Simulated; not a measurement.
C4HCoO4⁺, that is CoH(CO)4 with one electron fewer, relaxed as a doublet with UKS r2SCAN-D4/def2-SVP, starting from the r2SCAN-D4/def2-SVP geometry of the neutral singlet. Force threshold 0.02 eV/Å.

Start:

```csv
atom,x (Å),y (Å),z (Å)
Co1,0.044,0.038,-0.033
H2,1.009,0.880,-0.763
C3,-1.125,-0.983,0.851
O4,-1.875,-1.637,1.418
C5,1.244,0.301,1.250
O6,2.053,0.506,2.037
C7,0.486,-1.077,-1.343
O8,0.811,-1.752,-2.211
C9,-1.008,1.406,-0.452
O10,-1.638,2.317,-0.752
```

**Question.** Estimate the energy that the relaxation releases and the steps that it takes.

**Answer.** 77.7 kJ/mol, in 9 steps; 1.8 min on 4 threads of Arm Neoverse V2 on a shared host. No frequencies were taken in this run, so the end may be a saddle point.

**Question.** Does the start keep its bonding and symmetry?

**Answer.** By distances, no bond broke or formed. The bond that changes most is Co1–C5, from 1.78 to 1.88 Å (atoms count from 1). Point group C3v at the start, Cs at the end, both within 0.05 Å.

**Question.** Predict the relaxed structure.

**Answer.** 
```xyz
10

Co   -0.1347    0.0143   -0.2655
H     0.6470    0.8276   -1.2208
C    -1.2863   -1.0474    0.7616
O    -1.9780   -1.6874    1.3849
C     1.1755    0.3333    1.0414
O     1.9936    0.5571    1.7887
C     0.7462   -1.2711   -1.2420
O     1.3253   -2.0171   -1.8640
C    -1.0021    1.6345   -0.1985
O    -1.4865    2.6561   -0.1857
```
Bond lengths: 4 × C–Co 1.84 to 1.88 Å; 4 × C–O 1.13 Å; 1 × Co–H 1.48 Å.
